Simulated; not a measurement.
Results of a calculation; reference values are marked as such.
Cl, configuration [Ne] 3s2 3p5. Code: a radial shooting solver on a logarithmic mesh with Libxc functionals. Model: non-relativistic Kohn-Sham, PBEsol, spin-polarised, spherical densities, point nucleus; open shells are filled with parallel spins first.

Unscreened Slater integrals over Kohn-Sham orbitals (hartree). They are taken over the spin-up orbitals.

\begin{tabular}{lr}
integral & value \\ \hline
F0(3p,3p) & 0.49674 \\
F2(3p,3p) & 0.24529 \\
F0(3p,3s) & 0.53662 \\
G1(3p,3s) & 0.34949 \\
F0(3p,2p) & 0.68725 \\
F2(3p,2p) & 0.10955 \\
G0(3p,2p) & 0.042708 \\
G2(3p,2p) & 0.042659 \\
F0(3s,3s) & 0.58652 \\
F0(3s,2p) & 0.78512 \\
G1(3s,2p) & 0.056477 \\
F0(2p,2p) & 2.2482 \\
F2(2p,2p) & 1.0434 \\
\end{tabular}

Derived for the open shells (J is the average intra-shell exchange parameter used in DFT+U). 3p: J = F2/5 = 0.04906 hartree.

Cost: the run behind this took 0.15 s of wall time on one thread (processor not recorded).
